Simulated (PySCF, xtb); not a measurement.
C₂H₁₀Cl₂O₂Si₃, SMILES [SiH](Cl)(Cl)O[Si](C)(C)O[SiH3]. The values are those of a single conformer.

Harmonic wavenumbers (cm⁻¹) from GFN2-xTB run with xtb at its own minimum, in rising order: 4, 31, 37, 50, 66, 84, 92, 94, 126, 144, 164, 168, 199, 228, 289, 306, 440, 516, 539, 595, 599, 620, 628, 700, 723, 764, 765, 777, 794, 808, 837, 847, 863, 1041, 1096, 1375, 1377, 1474, 1477, 1478, 1481, 2252, 2260, 2277, 2352, 3030, 3042, 3045, 3052, 3053, 3059.

What does B3LYP-D3(BJ)/def2-SVP in PySCF give at its own minimum? (Estimate from the structure and the level; the computed values follow.)

18, 36, 48, 78, 80, 124, 140, 154, 174, 183, 194, 212, 241, 275, 360, 376, 486, 541, 576, 632, 693, 706, 730, 741, 756, 810, 820, 831, 861, 879, 955, 964, 991, 1067, 1105, 1281, 1285, 1427, 1428, 1434, 1442, 2230, 2231, 2238, 2324, 3034, 3036, 3127, 3128, 3129, 3132. Paired by order, the mean absolute difference is 51 cm⁻¹ and the zero-point energies are 74.5 and 76.8 kcal/mol.
